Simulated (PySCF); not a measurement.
C₆H₆O, SMILES C#CCC1=CCO1.

Geometry optimised at B3LYP-D3(BJ)/def2-SVP. The structure was generated by enumeration, and PubChem lists no compound with its InChIKey, so it may never have been made. Other conformers were not sampled.

All values below come from ωB97X/def2-TZVP (PySCF).

Gas-phase values at a fixed geometry.

```
Quantity                                                                                                       Result
---------------------------------------------------------------------------------------------  ----------------------
total energy                                                                                       -307.35992 hartree
highest occupied level                                                                                       -8.96 eV
lowest empty level                                                                                            2.49 eV
orbital gap                                                                                                  11.45 eV
dipole moment                                                                                                  1.48 D
quadrupole, principal values (traceless, Buckingham form, about the centre of nuclear charge)   -6.23, 0.51, 5.73 D·Å
mean static polarisability                                                                      68.6 bohr³ (10.16 Å³)
polarisability, principal values                                                               53.8, 60.9, 91.1 bohr³
```
